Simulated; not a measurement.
Gas-phase electronic energies from the program, PBE0-D4/def2-TZVP geometries. CCSD(T)/CBS adds triple-zeta CCSD(T) − MP2 to the extrapolated MP2 energy (def2 sets, frozen cores). DFT in def2-TZVPP. def2 core potentials past Kr. For Ge, Sn outer-core shells are correlated without core-valence functions, which leaves a few kJ/mol of doubt a bond. Scalar relativity is left out up to krypton. Each species was taken in one conformer, which may not be the lowest.

Consider the redistribution: `[CH3][AlH][SiH2][SnH3]` + `[CH3][GeH2][CH3]` → `C[SiH2][SnH3]` + `[CH3][AlH][GeH2][CH3]`.

| species | PBE-D4 energy (Eh) |
| --- | --- |
| `[CH3][AlH][SiH2][SnH3]` | -789.39543 |
| `[CH3][GeH2][CH3]` | -2157.62842 |
| `C[SiH2][SnH3]` | -546.50257 |
| `[CH3][AlH][GeH2][CH3]` | -2400.52720 |

Task: Work out ΔE.

Result: ΔE = (-546.50257) + (-2400.52720) − (-789.39543) − (-2157.62842) = -0.00592 Eh = -15.5 kJ/mol. CCSD(T)/CBS gives -15.6 kJ/mol.

Largest T1 diagnostic among the species: 0.013.

Wall-clock times of runs on species here: PBE0-D4/def2-TZVP vibrational analysis (2 runs), 95 s to 4.2 min each. They ran on 2 to 4 threads of Arm Neoverse V2 (where recorded). Some shared hosts; development build.
